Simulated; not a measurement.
Nudged elastic band run: F3H6HfNOSi

The input (input.yaml):

```yaml
crystal:
  periodic: [false, false, false]
  atoms:
    - { symbol: Hf, position_ang: [-0.030561, -0.362749, 0.093852] }
    - { symbol: "N", position_ang: [-0.029789, -0.123536, 2.208145] }
    - { symbol: H, position_ang: [-0.792858, -0.454643, 2.777977] }
    - { symbol: H, position_ang: [0.307711, 0.720533, 2.644349] }
    - { symbol: F, position_ang: [1.544684, 0.377671, -0.729385] }
    - { symbol: O, position_ang: [-1.418009, 0.848382, -0.53229] }
    - { symbol: Si, position_ang: [-2.604796, 1.839974, -1.10074] }
    - { symbol: H, position_ang: [-3.885651, 1.524081, -0.428227] }
    - { symbol: H, position_ang: [-2.25518, 3.252035, -0.825741] }
    - { symbol: H, position_ang: [-2.764389, 1.654377, -2.559809] }
    - { symbol: F, position_ang: [-0.729141, -2.071761, -0.452924] }
    - { symbol: F, position_ang: [1.612337, -1.763557, 1.220337] }
    - { symbol: H, position_ang: [1.242944, -1.338308, 1.976454] }
basis:
  gaussian: { orbitals: def2-SVP }
hamiltonian:
  xc: hf
neb:
  order_check: false
  images: 5
  f_tol: 0.05
  max_iterations: 60
  final_atoms:
    - { symbol: Hf, position_ang: [0.15839886, -0.68044208, -0.16513096] }
    - { symbol: "N", position_ang: [0.24720597, 0.14015094, 2.158653] }
    - { symbol: H, position_ang: [-0.5440546, 0.71246607, 2.40766901] }
    - { symbol: H, position_ang: [1.07835198, 0.69030002, 2.31215036] }
    - { symbol: F, position_ang: [1.91846596, 0.13627289, -0.1191243] }
    - { symbol: O, position_ang: [-1.35919524, 0.55114802, -0.37080252] }
    - { symbol: Si, position_ang: [-2.61926037, 1.51052558, -0.8137402] }
    - { symbol: H, position_ang: [-3.85375711, 1.06820185, -0.12388851] }
    - { symbol: H, position_ang: [-2.33897315, 2.91154959, -0.41858365] }
    - { symbol: H, position_ang: [-2.83424563, 1.45593138, -2.27566898] }
    - { symbol: F, position_ang: [0.24847897, -1.44484946, -1.93331961] }
    - { symbol: F, position_ang: [-0.17455749, -2.31360213, 0.83058856] }
    - { symbol: H, position_ang: [0.27044383, -0.63515368, 2.80319579] }
  initial_path:
    images:
      - { positions_ang: [[-0.030561, -0.362749, 0.093852], [-0.029789, -0.123536, 2.208145], [-0.792858, -0.454643, 2.777977], [0.307711, 0.720533, 2.644349], [1.544684, 0.377671, -0.729385], [-1.418009, 0.848382, -0.53229], [-2.604796, 1.839974, -1.10074], [-3.885651, 1.524081, -0.428227], [-2.25518, 3.252035, -0.825741], [-2.764389, 1.654377, -2.559809], [-0.729141, -2.071761, -0.452924], [1.612337, -1.763557, 1.220337], [1.242944, -1.338308, 1.976454]] }
      - { positions_ang: [[-0.02076952, -0.24284992, 0.06264224], [-0.02352122, -0.0904587, 2.32546858], [-0.82592697, -0.40083735, 2.88016219], [0.49381938, 0.55896136, 2.7947842], [1.6525788, 0.24779021, -0.70359745], [-1.26552092, 1.13198073, -0.58107549], [-2.59223805, 1.81697054, -1.12196682], [-3.72005255, 1.34455041, -0.36823411], [-2.50951282, 3.2211963, -0.93476705], [-2.74046292, 1.51306552, -2.54482082], [-0.80063818, -1.91650255, -0.52728936], [1.46560618, -1.78409708, 1.04973027], [1.08394081, -1.29727047, 1.96096162]] }
      - { positions_ang: [[-0.01097804, -0.12295084, 0.03143247], [-0.01725344, -0.0573814, 2.44279216], [-0.85899594, -0.3470317, 2.98234738], [0.67992777, 0.39738971, 2.94521941], [1.76047359, 0.11790943, -0.67780991], [-1.11303284, 1.41557945, -0.62986098], [-2.5796801, 1.79396708, -1.14319363], [-3.55445411, 1.16501982, -0.30824123], [-2.76384564, 3.1903576, -1.0437931], [-2.71653684, 1.37175404, -2.52983264], [-0.87213535, -1.76124409, -0.60165472], [1.31887535, -1.80463715, 0.87912355], [0.92493761, -1.25623294, 1.94546924]] }
      - { positions_ang: [[-0.00118656, -0.00305176, 0.00022271], [-0.01098566, -0.02430409, 2.56011574], [-0.89206492, -0.29322606, 3.08453257], [0.86603615, 0.23581807, 3.09565461], [1.86836839, -0.01197136, -0.65202236], [-0.96054477, 1.69917818, -0.67864648], [-2.56712216, 1.77096362, -1.16442045], [-3.38885566, 0.98548923, -0.24824834], [-3.01817847, 3.15951889, -1.15281914], [-2.69261077, 1.23044256, -2.51484446], [-0.94363253, -1.60598564, -0.67602008], [1.17214453, -1.82517723, 0.70851682], [0.76593442, -1.21519541, 1.92997687]] }
      - { positions_ang: [[0.05200858, -0.22884854, -0.05489518], [0.07507821, 0.03051425, 2.42629482], [-0.77606148, 0.04200465, 2.85891138], [0.9368081, 0.38731205, 2.83448653], [1.88506758, 0.03744339, -0.47438967], [-1.09342826, 1.31650146, -0.57603182], [-2.58450156, 1.68415094, -1.04752703], [-3.54382281, 1.01306011, -0.20679506], [-2.79177669, 3.07686246, -0.90807398], [-2.73982239, 1.3056055, -2.4351193], [-0.54626203, -1.55227358, -1.09511993], [0.72324385, -1.98798553, 0.7492074], [0.60077089, -1.02184817, 2.22104984]] }
      - { positions_ang: [[0.10520372, -0.45464531, -0.11001307], [0.16114209, 0.0853326, 2.29247391], [-0.66005804, 0.37723536, 2.6332902], [1.00758004, 0.53880604, 2.57331844], [1.90176677, 0.08685814, -0.29675699], [-1.22631175, 0.93382474, -0.47341717], [-2.60188096, 1.59733826, -0.93063362], [-3.69878996, 1.04063098, -0.16534178], [-2.56537492, 2.99420602, -0.66332881], [-2.78703401, 1.38076844, -2.35539414], [-0.14889153, -1.49856152, -1.51421977], [0.27434318, -2.15079383, 0.78989798], [0.43560736, -0.82850092, 2.51212281]] }
      - { positions_ang: [[0.15839886, -0.68044208, -0.16513096], [0.24720597, 0.14015094, 2.158653], [-0.5440546, 0.71246607, 2.40766901], [1.07835198, 0.69030002, 2.31215036], [1.91846596, 0.13627289, -0.1191243], [-1.35919524, 0.55114802, -0.37080252], [-2.61926037, 1.51052558, -0.8137402], [-3.85375711, 1.06820185, -0.12388851], [-2.33897315, 2.91154959, -0.41858365], [-2.83424563, 1.45593138, -2.27566898], [0.24847897, -1.44484946, -1.93331961], [-0.17455749, -2.31360213, 0.83058856], [0.27044383, -0.63515368, 2.80319579]] }
```

Run as:

```bash
$ dft run input.yaml --threads 4 --pin off --max-ram 5120MiB --backend cpu --events-out ev --progress --plain --runs-dir out
```

Output, in part (warnings, iteration lines, the closing report on the highest movable image, with atoms numbered from 0):

```
NEB end point (image 0): max|allowed force component| = 2.352e-2 eV/Å (the criterion of neb.relax_end_points is 1.000e-2)
NEB end point (image 6): max|allowed force component| = 1.010e-2 eV/Å (the criterion of neb.relax_end_points is 1.000e-2)
NEB iter   1: max|band force component| = 6.459e0 eV/Å  barrier→ = 3.3983 eV  barrier← = 5.4187 eV  Δτ_max = 0.2000 Å  (275 SCF iters)
NEB iter   2: max|band force component| = 3.228e0 eV/Å  barrier→ = 1.0898 eV  barrier← = 3.1102 eV  Δτ_max = 0.2000 Å  (199 SCF iters)
NEB iter   3: max|band force component| = 3.091e0 eV/Å  barrier→ = 0.0737 eV  barrier← = 2.0941 eV  Δτ_max = 0.1008 Å  (190 SCF iters)
NEB iter   4: max|band force component| = 1.987e0 eV/Å  barrier→ = 0.0432 eV  barrier← = 2.0636 eV  Δτ_max = 0.1018 Å  (182 SCF iters)
NEB iter   5: max|band force component| = 2.019e0 eV/Å  barrier→ = 0.0399 eV  barrier← = 2.0603 eV  Δτ_max = 0.1005 Å  (185 SCF iters)
NEB iter   6: max|band force component| = 1.791e0 eV/Å  barrier→ = 0.0381 eV  barrier← = 2.0585 eV  Δτ_max = 0.0997 Å  (186 SCF iters)
NEB iter   7: max|band force component| = 1.264e0 eV/Å  barrier→ = 0.0362 eV  barrier← = 2.0566 eV  Δτ_max = 0.2000 Å  (183 SCF iters)
NEB iter   8: max|band force component| = 9.735e-1 eV/Å  barrier→ = 0.0287 eV  barrier← = 2.0491 eV  Δτ_max = 0.1957 Å  (181 SCF iters)
NEB iter   9: max|band force component| = 8.906e-1 eV/Å  barrier→ = 0.0000 eV  barrier← = 2.0204 eV  Δτ_max = 0.2000 Å  (183 SCF iters)
NEB iter  10: max|band force component| = 1.797e0 eV/Å  barrier→ = 0.0000 eV  barrier← = 2.0204 eV  Δτ_max = 0.1007 Å  (186 SCF iters)
NEB iter  11: max|band force component| = 2.835e0 eV/Å  barrier→ = 0.0000 eV  barrier← = 2.0204 eV  Δτ_max = 0.0502 Å  (179 SCF iters)
NEB iter  12: max|band force component| = 1.811e0 eV/Å  barrier→ = 0.0000 eV  barrier← = 2.0204 eV  Δτ_max = 0.0504 Å  (186 SCF iters)
NEB iter  13: max|band force component| = 1.379e0 eV/Å  barrier→ = 0.0000 eV  barrier← = 2.0204 eV  Δτ_max = 0.1005 Å  (185 SCF iters)
NEB iter  14: max|band force component| = 8.168e-1 eV/Å  barrier→ = 0.0000 eV  barrier← = 2.0204 eV  Δτ_max = 0.1950 Å  (185 SCF iters)
NEB iter  15: max|band force component| = 5.559e-1 eV/Å  barrier→ = -1.2726 eV  barrier← = 0.7478 eV  CI = image 1  Δτ_max = 0.2000 Å  (183 SCF iters)
NEB iter  16: max|band force component| = 1.114e0 eV/Å  barrier→ = -0.9836 eV  barrier← = 1.0368 eV  CI = image 1  Δτ_max = 0.2000 Å  (181 SCF iters)
NEB iter  17: max|band force component| = 1.643e0 eV/Å  barrier→ = -0.2403 eV  barrier← = 1.7801 eV  CI = image 1  Δτ_max = 0.1005 Å  (188 SCF iters)
NEB iter  18: max|band force component| = 1.226e0 eV/Å  barrier→ = -0.1740 eV  barrier← = 1.8464 eV  CI = image 1  Δτ_max = 0.2000 Å  (185 SCF iters)
NEB iter  19: max|band force component| = 6.240e-1 eV/Å  barrier→ = 0.0562 eV  barrier← = 2.0766 eV  CI = image 1  Δτ_max = 0.0808 Å  (189 SCF iters)
NEB iter  20: max|band force component| = 4.275e-1 eV/Å  barrier→ = 0.0459 eV  barrier← = 2.0663 eV  CI = image 1  Δτ_max = 0.0935 Å  (188 SCF iters)
NEB iter  21: max|band force component| = 2.207e-1 eV/Å  barrier→ = 0.0276 eV  barrier← = 2.0479 eV  CI = image 1  Δτ_max = 0.0875 Å  (184 SCF iters)
NEB iter  22: max|band force component| = 1.842e-1 eV/Å  barrier→ = 0.0218 eV  barrier← = 2.0422 eV  CI = image 1  Δτ_max = 0.0294 Å  (186 SCF iters)
NEB iter  23: max|band force component| = 9.992e-2 eV/Å  barrier→ = 0.0186 eV  barrier← = 2.0390 eV  CI = image 1  Δτ_max = 0.0484 Å  (188 SCF iters)
NEB iter  24: max|band force component| = 2.942e-1 eV/Å  barrier→ = 0.0176 eV  barrier← = 2.0379 eV  CI = image 1  Δτ_max = 0.0242 Å  (186 SCF iters)
NEB iter  25: max|band force component| = 1.483e-1 eV/Å  barrier→ = 0.0170 eV  barrier← = 2.0374 eV  CI = image 1  Δτ_max = 0.0242 Å  (186 SCF iters)
NEB iter  26: max|band force component| = 4.286e-2 eV/Å  barrier→ = 0.0166 eV  barrier← = 2.0370 eV  CI = image 1  Δτ_max = 0.0000 Å  (414 SCF iters)
Total energy: -20882.85037663 eV, -767.4305964366 hartree
Atom 0 at     0.043346    -0.382424     0.047014 Å, force    -0.009423     0.003431    -0.009462 eV/Å
Atom 1 at    -0.013431    -0.157664     2.211551 Å, force     0.007988     0.003210     0.009423 eV/Å
Atom 2 at    -0.813442    -0.468584     2.741306 Å, force     0.000408     0.004136    -0.001044 eV/Å
Atom 3 at     0.296826     0.699778     2.643034 Å, force    -0.005448    -0.005294     0.004501 eV/Å
Atom 4 at     1.595634     0.389645    -0.783755 Å, force     0.001076     0.001445    -0.000486 eV/Å
Atom 5 at    -1.352322     0.855557    -0.506582 Å, force    -0.010258    -0.021833    -0.010461 eV/Å
Atom 6 at    -2.582920     1.805560    -1.054393 Å, force     0.008370     0.010018     0.009460 eV/Å
Atom 7 at    -3.830067     1.473840    -0.327933 Å, force     0.001245     0.001240    -0.000567 eV/Å
Atom 8 at    -2.259262     3.231275    -0.823129 Å, force     0.001473    -0.001818     0.000916 eV/Å
Atom 9 at    -2.790991     1.581804    -2.501652 Å, force     0.002111    -0.000362    -0.000676 eV/Å
Atom 10 at    -0.668630    -2.043827    -0.608925 Å, force    -0.000481     0.000210    -0.000233 eV/Å
Atom 11 at     1.522297    -1.695620     1.261683 Å, force     0.009053     0.001407     0.001702 eV/Å
Atom 12 at     1.050263    -1.186842     1.993778 Å, force    -0.006115     0.004209    -0.003073 eV/Å
Dipole moment:    -0.327354     0.356230     0.680816 e Å
```

The forces met the threshold. A structure lower than the last end lies on the path between it and the top, so the climb from that side starts below the end, which may itself be a saddle point or a shallow side well. Neighbouring images differ by up to 1.6 eV, so the band resolves the path poorly. A vibrational analysis at the climbing image gives one clearly imaginary mode, 311i cm⁻¹: a first-order saddle point. The orbitals stay closed-shell, which can raise the energy where a bond breaks towards radicals; this wasn't checked here.

Final band (atoms are numbered from 1 in the order of the input):

```csv
image,path coordinate (Å),energy (kcal/mol),F12–H13 (Å),N2–H13 (Å)
0,0.00,0.0,0.94,1.77
1,0.39,0.4,1.01,1.50
2,1.54,-36.2,2.10,1.01
3,2.70,-40.0,2.40,1.01
4,3.85,-45.4,2.71,1.01
5,5.01,-46.7,2.83,1.01
6,6.17,-46.6,2.63,1.01
```

Time of the run: 4.4 min on 4 threads of Arm Neoverse V1, with other jobs on the host, peak memory 0.45 GiB.
